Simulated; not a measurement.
The numbers below are computed, except where a source is named.
Kinetic energies: the exact non-interacting value of the Kohn-Sham orbitals and orbital-free approximations, as 100 (|E| - |E exact|)/|E exact|, negative where the magnitude is too small. Species: B4+ 1s1; Rg [Rn] 5f14 6d10 7s1; Li+ [He]; Ga+ [Ar] 3d10 4s2. Code: a radial shooting solver on a logarithmic mesh with Libxc functionals. Model: non-relativistic Kohn-Sham, r2SCAN, spin-polarised, spherical densities, point nucleus; meta-GGA in the generalised Kohn-Sham scheme. Every spin shell is full or empty, so the densities are truly spherical. Functionals are evaluated on that one density, not self-consistently.

functional           B4+       Rg      Li+      Ga+
exact (hartree)  12.5002  40075.5  7.24545  1923.34
Thomas-Fermi       -8.29    -4.14    -9.78    -6.24
von Weizsacker     0.00   -68.30    0.00   -51.16
TF + vW           +91.71   +27.56   +90.22   +42.60
TF + vW/9          +2.83    -0.62    +1.33    -0.81
TF + vW/5         +11.71    +2.20   +10.22    +3.53
LC94               +2.31    +0.05    +0.94    -0.05
revAPBEK           +3.05    +0.17    +1.72    +0.27
Perdew 92          +2.85    -0.61    +1.35    -0.80
Thakkar            +2.51    -0.85    +1.20    -0.51
PG1               +55.39   +10.95   +53.15   +18.30
DePristo-Kress     +3.01    -0.19    +1.30    -0.14
Ernzerhof          +6.77    -0.44    +4.89    -0.44

Timing: 4 timed runs behind this took 0.11 to 0.57 s of wall time each, on one thread (processor not recorded).
